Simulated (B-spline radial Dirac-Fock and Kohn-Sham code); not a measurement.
## Two-hole binding energies of Ds⁶⁹⁺

System: Ds⁶⁹⁺, configuration [Kr] 4d5 (predicted ground configuration).

These are calculated numbers from an atomic code on a B-spline grid; the model is Dirac-Fock (average of configuration) total-energy differences with a finite nucleus, the Breit interaction including its frequency dependence, and self-energy and vacuum-polarisation corrections. U is the two-hole binding energy less the two single-hole energies, the effective repulsion of the holes after relaxation. Each two-hole energy is an average over J within one jj subconfiguration.

| holes | E(a) (eV) | E(b) (eV) | E(ab) (eV) | U (eV) |
| --- | --- | --- | --- | --- |
| 1s⁻² | 186073.3 | 186073.3 | 375206.4 | 3059.8 |
| 1s⁻¹ 3p1/2⁻¹ | 186073.3 | 13627.7 | 200076.4 | 375.4 |
| 1s⁻¹ 3p3/2⁻¹ | 186073.3 | 11218.5 | 197566.0 | 274.2 |
| 1s⁻¹ 3d5/2⁻¹ | 186073.3 | 10076.5 | 196401.5 | 251.7 |
| 2s⁻² | 41183.6 | 41183.6 | 82915.6 | 548.4 |
| 2p1/2⁻² | 40116.6 | 40116.6 | 80967.5 | 734.3 |
| 2s⁻¹ 2p3/2⁻¹ | 41183.6 | 30448.4 | 72083.8 | 451.8 |
| 2p1/2⁻¹ 2p3/2⁻¹ | 40116.6 | 30448.4 | 71100.6 | 535.6 |
| 2s⁻¹ 3p1/2⁻¹ | 41183.6 | 13627.7 | 55095.4 | 284.1 |
| 2p1/2⁻¹ 3s⁻¹ | 40116.6 | 14115.0 | 54503.7 | 272.1 |
| 2p3/2⁻¹ 3d3/2⁻¹ | 30448.4 | 10498.3 | 41210.0 | 263.3 |
| 2p3/2⁻¹ 3d5/2⁻¹ | 30448.4 | 10076.5 | 40768.8 | 243.9 |
| 3p1/2⁻¹ 3p3/2⁻¹ | 13627.7 | 11218.5 | ? | ? |
| 3p3/2⁻² | 11218.5 | 11218.5 | 22616.0 | 179.0 |

Problem. Give the missing two-hole energy and U.

Solution. E(ab) = 25037.0 eV and U = 190.8 eV.
